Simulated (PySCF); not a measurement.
H2S2, SMILES SS. Heavy atoms are numbered as in [SH:1][SH:2]. Hydrogens are named by the atom that carries them.

Coordinates come from a PBE0-D3(BJ)/def2-TZVP optimisation.

These are PBE/def2-TZVPD (PySCF) values and carry that method's errors.

Mulliken values depend strongly on the basis, most of all with diffuse functions as here. ESP charges are fitted to the potential on shells at 1.4 to 2.0 van der Waals radii. Atomic charges (e), one atom of each kind:

| atom | Mulliken | IAO | meta-Löwdin | ESP fit |
|---|---|---|---|---|
| S1 (SH) | -0.20 | -0.10 | -0.10 | -0.14 |
| H on S1 | 0.20 | 0.10 | 0.10 | 0.14 |
